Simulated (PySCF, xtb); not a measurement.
C₃H₈STe, SMILES CC[Te]SC.

GFN2-xTB (xtb 6.7.1) at its own geometry gives an orbital gap of 3.57 eV and a dipole moment of 2.53 D.

Geometry: PBE-D3(BJ)/def2-SVP. The def2 effective core potentials stand for the cores of Te; spin–orbit coupling is left out. The values are those of a single conformer.

Problem. What does CAM-B3LYP/def2-TZVP run with PySCF give? (The exact figures need the calculation; the answer reports its results.)

Solution. gap 6.97 eV (levels -7.35 and -0.39 eV), dipole 1.89 D.
